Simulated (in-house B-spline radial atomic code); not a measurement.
Inner-shell binding energies (edges) and X-ray emission energies of free atoms and ions, as differences of relaxed hole-state energies with first-order Breit, QED and recoil terms, without correlation or multiplet splittings, in NIST's listed ground configurations. For neutral atoms such line energies lie within some 1 to 5 eV of tabulated X-ray lines (up to 20 eV for the heaviest). Removing outer electrons raises all edges nearly alike, so lines move far less than edges. K = 1s, L1 = 2s, L3 = 2p3/2, M5 = 3d5/2. A dash marks a subshell that is part filled or wasn't run, or a line left out. Computed with a B-spline radial code for spherical atoms: Dirac-Hartree-Fock, average of the configuration, finite nuclei.

```tsv
ion	configuration	K edge (eV)	L1 edge (eV)	L3 edge (eV)	M5 edge (eV)	L3-M5 (eV)
Fm	[Rn] 5f12 7s2	141923	27588.4	20870.4	4498.15	16372.2
Fm+	[Rn] 5f12 7s1	-	-	20877.7	4505.44	16372.2
Fm2+	[Rn] 5f12	141939	27604	20886	4513.75	16372.3
Fm3+	[Rn] 5f11	141956	27621.9	20903.9	4531.93	16372
```

Timing: 18 timed runs behind this took 1.1 to 3 s of wall time each (median 2.2 s), on one thread (processor not recorded).
